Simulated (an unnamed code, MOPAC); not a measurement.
(CF3GeO1.5)8 cube, neutral singlet in the gas phase. The multiplicity was assumed; other spin states weren't computed. The geometry has Th symmetry (within 0.05 Å) and had no frequency check at the DFT level, so a distortion to lower symmetry isn't ruled out.

Z-matrix (Å, degrees):
```
O
Ge 1 1.7774
O 2 1.7774 1 110.42
Ge 3 1.7774 2 134.84 1 -99.84
O 4 1.7774 3 110.42 2 99.86
O 4 1.7774 5 110.43 3 122.40
Ge 6 1.7774 4 134.85 5 -22.51
O 7 1.7774 6 110.42 4 -99.87
Ge 8 1.7774 7 134.84 6 22.47
O 9 1.7774 8 110.41 7 99.90
Ge 10 1.7774 9 134.84 8 -22.50
O 11 1.7774 10 110.42 9 22.49
O 11 1.7774 10 110.42 9 -99.90
Ge 13 1.7774 11 134.83 10 22.53
O 14 1.7774 13 110.42 11 99.87
O 9 1.7774 8 110.42 7 -22.49
O 7 1.7774 6 110.41 4 22.51
Ge 17 1.7774 7 134.84 6 -99.87
O 18 1.7774 17 110.42 7 99.89
Ge 15 1.7774 14 134.86 13 -22.54
C 7 2.0022 6 108.52 4 141.32
F 21 1.3480 7 110.34 6 177.28
F 21 1.3480 22 108.59 7 121.05
F 21 1.3480 22 108.59 23 117.90
C 2 2.0022 1 108.51 14 141.31
F 25 1.3480 2 110.34 1 177.27
F 25 1.3480 26 108.59 2 121.05
F 25 1.3480 26 108.59 27 117.90
C 11 2.0022 10 108.50 9 141.30
F 29 1.3480 11 110.34 10 57.28
F 29 1.3480 30 108.59 11 121.05
F 29 1.3480 30 108.59 31 117.89
C 20 2.0022 15 108.51 14 141.34
F 33 1.3480 20 110.34 15 177.39
F 33 1.3480 34 108.59 20 121.05
F 33 1.3480 34 108.59 35 117.90
C 9 2.0023 8 108.51 7 -141.29
F 37 1.3477 9 110.35 8 -177.66
F 37 1.3477 38 108.58 9 -121.06
F 37 1.3477 38 108.58 39 -117.88
C 14 2.0023 15 108.50 20 -141.35
F 41 1.3477 14 110.35 15 -177.72
F 41 1.3477 42 108.58 14 121.06
F 41 1.3478 42 108.58 43 117.88
C 18 2.0023 19 108.50 20 -141.37
F 45 1.3477 18 110.35 19 -177.73
F 45 1.3478 46 108.58 18 121.06
F 45 1.3478 46 108.58 47 117.88
C 4 2.0023 5 108.50 20 -141.36
F 49 1.3477 4 110.35 5 -177.76
F 49 1.3478 50 108.58 4 121.06
F 49 1.3478 50 108.58 51 117.88
```
Charge 0, multiplicity 1.

All levels are single points at this geometry (PBE-D3(BJ)/def2-SVP); Pople sets use spherical d functions. Orbital energies aren't observables, and empty levels follow the basis.

PBE-D3(BJ)/def2-SVP in the unnamed code gives gap (eV) = 5.08.

**Question.** Estimate the gap (eV) from each of these levels: PBE0-D3(BJ)/def2-SVP in the unnamed code; AM1 in MOPAC; PM3 in MOPAC; PM6 in MOPAC; PM7 in MOPAC.

**Answer.** 
```json
[
 {"level": "PBE0-D3(BJ)/def2-SVP in the unnamed code", "gap (eV)": "7.63"},
 {"level": "AM1 in MOPAC", "gap (eV)": "7.78"},
 {"level": "PM3 in MOPAC", "gap (eV)": "8.65"},
 {"level": "PM6 in MOPAC", "gap (eV)": "9.05"},
 {"level": "PM7 in MOPAC", "gap (eV)": "8.17"}
]
```
